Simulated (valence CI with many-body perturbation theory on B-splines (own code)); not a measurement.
# At⁷⁹⁺: electric-dipole lines

Level of theory: relativistic CI+MBPT: four valence electrons over a frozen Dirac-Fock core [He], radial functions for each j: 11 s, 11 p, 10 d, 8 f, 5 g, 2 h, with the one-electron correlation potential Σ1 (screened to all orders), the two-electron term Σ2, the three-electron term Σ3, Breit, model QED; selected single and double excitations, second order for the rest, scaled by the run's own slope (own B-spline code, finite nucleus).

No measured spectrum was set against this ion. As an estimate, large intervals hold to a few tenths of a per cent, small ones and those within an open d or f shell to about a per cent. Among the levels kept, up to 1100 cm⁻¹ of a level comes from second order outside the variational space, and about a tenth of that is noise between levels of different J, which matters for small intervals.

Lines 151 to 200 of 600 in falling wavelength, among levels below 170100 × 10³ cm⁻¹, chosen from the strongest by gf and those to the six lowest levels. Wavelengths and rates use the calculated energies. Electric multipoles are in the length gauge, E1 and E2 with the static RPA response of the core. Weak lines are less certain than strong ones. Lines between different terms over intervals too small for the method are left out, as are lines whose strength nearly cancels. The highest levels of a list are the least certain.

Levels are named by their leading jj configuration (3d3/2^4 stands for four electrons in 3d with j = 3/2), which in mixed levels can hold well under half, so a name can repeat and another be missing. Letters in brackets count levels of one name in rising energy.

| λ vac (nm) | Upper | Lower | A (s⁻¹) | log gf | Branch % |
| --- | --- | --- | --- | --- | --- |
| 1.296 | (2s 2p1/2 2p3/2 3p3/2) J=1 [d] | (2s 2p1/2 2p3/2 3s) J=0 | 9.44e+11 | -1.15 | 0.8 |
| 1.293 | (2s^2 2p3/2 3p3/2) J=2 | (2s^2 2p3/2 3s) J=2 | 3.28e+12 | -0.39 | 14.1 |
| 1.288 | (2s 2p1/2 2p3/2 3p3/2) J=3 [b] | (2s 2p1/2 2p3/2 3s) J=3 | 2.04e+12 | -0.45 | 0.1 |
| 1.274 | (2p1/2^2 2p3/2 3p3/2) J=0 | (2p1/2^2 2p3/2 3s) J=1 | 6.81e+12 | -0.78 | 1.0 |
| 1.263 | (2s^2 2p3/2 3p3/2) J=0 | (2s^2 2p3/2 3s) J=1 | 7.31e+12 | -0.76 | 25.2 |
| 1.246 | (2s 2p1/2 2p3/2 3p3/2) J=3 [c] | (2s 2p1/2 2p3/2 3s) J=2 [b] | 7.85e+11 | -0.89 | 0.2 |
| 1.209 | (2s 2p1/2 2p3/2 3p3/2) J=1 [d] | (2s 2p1/2 2p3/2 3s) J=2 [b] | 1.23e+12 | -1.09 | 1.0 |
| 0.5444 | (2s^2 2p3/2^2) J=2 | (2s 2p1/2^2 2p3/2) J=1 | 1.23e+11 | -2.56 | 27.5 |
| 0.5265 | (2s^2 2p3/2^2) J=0 | (2s 2p1/2^2 2p3/2) J=1 | 2.81e+11 | -2.93 | 58.7 |
| 0.5201 | (2s^2 2p3/2^2) J=2 | (2s 2p1/2^2 2p3/2) J=2 | 1.38e+11 | -2.55 | 30.9 |
| 0.4070 | (2s 2p1/2 2p3/2^2) J=2 [a] | (2s^2 2p1/2 2p3/2) J=2 | 1.50e+11 | -2.73 | 1.2 |
| 0.4062 | (2s 2p3/2^2 3s) J=3 | (2s^2 2p3/2 3s) J=2 | 1.18e+13 | -0.69 | 5.0 |
| 0.4052 | (2s 2p3/2^2 3p1/2) J=3 | (2s^2 2p3/2 3p1/2) J=2 | 1.13e+13 | -0.71 | 1.3 |
| 0.4051 | (2s 2p3/2^2 3p1/2) J=2 [a] | (2s^2 2p3/2 3p1/2) J=1 | 1.02e+13 | -0.90 | 2.9 |
| 0.4047 | (2s 2p1/2 2p3/2^2) J=2 [a] | (2s^2 2p1/2 2p3/2) J=1 | 1.20e+13 | -0.83 | 97.4 |
| 0.4029 | (2s 2p3/2^2 3s) J=2 [a] | (2s^2 2p3/2 3s) J=1 | 7.10e+12 | -1.06 | 1.2 |
| 0.4019 | (2p1/2 2p3/2^2 3s) J=2 [a] | (2s 2p1/2 2p3/2 3s) J=1 [c] | 2.49e+13 | -0.52 | 11.9 |
| 0.4015 | (2s 2p3/2^2 3s) J=2 [a] | (2s^2 2p3/2 3s) J=2 | 6.12e+12 | -1.13 | 1.0 |
| 0.4013 | (2p1/2 2p3/2^2 3p1/2) J=1 [a] | (2s 2p1/2 2p3/2 3p1/2) J=1 [b] | 1.30e+13 | -1.03 | 0.9 |
| 0.4012 | (2p1/2 2p3/2^2 3p1/2) J=1 [a] | (2s 2p1/2 2p3/2 3p1/2) J=0 | 2.00e+13 | -0.84 | 1.3 |
| 0.4009 | (2s 2p1/2 2p3/2^2) J=3 | (2s^2 2p1/2 2p3/2) J=2 | 1.16e+13 | -0.71 | 99.6 |
| 0.4006 | (2p1/2 2p3/2^2 3p1/2) J=2 [a] | (2s 2p1/2 2p3/2 3p1/2) J=2 [c] | 6.40e+12 | -1.11 | 0.4 |
| 0.4003 | (2p1/2 2p3/2^2 3p1/2) J=2 [a] | (2s 2p1/2 2p3/2 3p1/2) J=1 [b] | 2.72e+13 | -0.49 | 1.8 |
| 0.3993 | (2p1/2 2p3/2^2 3s) J=3 | (2s 2p1/2 2p3/2 3s) J=2 [c] | 3.06e+13 | -0.29 | 12.5 |
| 0.3991 | (2p1/2 2p3/2^2 3p1/2) J=2 [b] | (2s 2p1/2 2p3/2 3p1/2) J=1 [c] | 3.45e+13 | -0.38 | 2.5 |
| 0.3987 | (2p1/2 2p3/2^2 3s) J=1 [a] | (2s 2p1/2 2p3/2 3s) J=0 | 1.92e+13 | -0.86 | 2.9 |
| 0.3986 | (2p1/2 2p3/2^2 3p1/2) J=3 | (2s 2p1/2 2p3/2 3p1/2) J=2 [c] | 3.47e+13 | -0.24 | 2.3 |
| 0.3977 | (2p1/2 2p3/2^2 3s) J=2 [b] | (2s 2p1/2 2p3/2 3s) J=2 [c] | 1.21e+13 | -0.84 | 2.0 |
| 0.3962 | (2p1/2 2p3/2^2 3s) J=2 [b] | (2s 2p1/2 2p3/2 3s) J=1 [b] | 2.70e+13 | -0.50 | 4.4 |
| 0.3953 | (2p1/2 2p3/2^3) J=1 | (2s 2p1/2 2p3/2^2) J=1 [b] | 1.30e+13 | -1.04 | 11.2 |
| 0.3953 | (2s 2p3/2^3) J=2 | (2s^2 2p3/2^2) J=2 | 3.78e+13 | -0.35 | 98.8 |
| 0.3946 | (2p1/2 2p3/2^3) J=1 | (2s 2p1/2 2p3/2^2) J=2 [b] | 1.05e+13 | -1.13 | 9.0 |
| 0.3945 | (2p1/2^2 2p3/2^2) J=2 | (2s 2p1/2^2 2p3/2) J=1 | 3.57e+13 | -0.38 | 47.7 |
| 0.3937 | (2p1/2 2p3/2^3) J=1 | (2s 2p1/2 2p3/2^2) J=1 [a] | 5.55e+13 | -0.41 | 47.8 |
| 0.3931 | (2p1/2 2p3/2^3) J=2 | (2s 2p1/2 2p3/2^2) J=1 [b] | 1.41e+13 | -0.79 | 12.4 |
| 0.3924 | (2p1/2^2 2p3/2 3s) J=1 | (2s 2p1/2^2 3s) J=0 | 2.59e+13 | -0.75 | 4.3 |
| 0.3924 | (2p1/2 2p3/2^3) J=2 | (2s 2p1/2 2p3/2^2) J=2 [b] | 6.90e+13 | -0.10 | 60.8 |
| 0.3923 | (2s 2p1/2 2p3/2 3p3/2) J=2 [c] | (2s^2 2p1/2 3p3/2) J=1 | 4.59e+13 | -0.28 | 8.2 |
| 0.3923 | (2s 2p1/2 2p3/2 3d5/2) J=3 [c] | (2s^2 2p1/2 3d5/2) J=2 | 4.36e+13 | -0.15 | 5.9 |
| 0.3922 | (2s 2p1/2 2p3/2 3d5/2) J=4 [c] | (2s^2 2p1/2 3d5/2) J=3 | 4.29e+13 | -0.05 | 4.3 |
| 0.3919 | (2p1/2^2 2p3/2 3p3/2) J=1 | (2s 2p1/2^2 3p3/2) J=1 | 3.13e+13 | -0.66 | 4.2 |
| 0.3918 | (2s 2p1/2 2p3/2 3p3/2) J=3 [c] | (2s^2 2p1/2 3p3/2) J=2 | 4.58e+13 | -0.13 | 9.9 |
| 0.3918 | (2s 2p3/2^3) J=1 | (2s^2 2p3/2^2) J=0 | 2.45e+13 | -0.77 | 26.1 |
| 0.3918 | (2p3/2^4) J=0 | (2s 2p3/2^3) J=1 | 1.53e+14 | -0.45 | 99.5 |
| 0.3917 | (2p1/2^2 2p3/2 3d5/2) J=2 | (2s 2p1/2^2 3d5/2) J=2 | 2.77e+13 | -0.50 | 1.4 |
| 0.3915 | (2p1/2 2p3/2^3) J=2 | (2s 2p1/2 2p3/2^2) J=1 [a] | 1.05e+13 | -0.92 | 9.3 |
| 0.3913 | (2p1/2^2 2p3/2 3p3/2) J=3 | (2s 2p1/2^2 3p3/2) J=2 | 3.64e+13 | -0.23 | 5.3 |
| 0.3912 | (2p1/2^2 2p3/2 3d5/2) J=4 | (2s 2p1/2^2 3d5/2) J=3 | 3.23e+13 | -0.18 | 54.4 |
| 0.3910 | (2s 2p1/2 2p3/2 3d3/2) J=2 [c] | (2s^2 2p1/2 3d3/2) J=2 | 4.89e+13 | -0.25 | 11.5 |
| 0.3907 | (2s 2p1/2 2p3/2 3d3/2) J=2 [d] | (2s^2 2p1/2 3d3/2) J=1 | 4.49e+13 | -0.29 | 1.2 |

Run time: the calculation behind this took 1.8 min of wall time on one thread of Arm Neoverse V1. The host was shared with other jobs, which can slow a run.
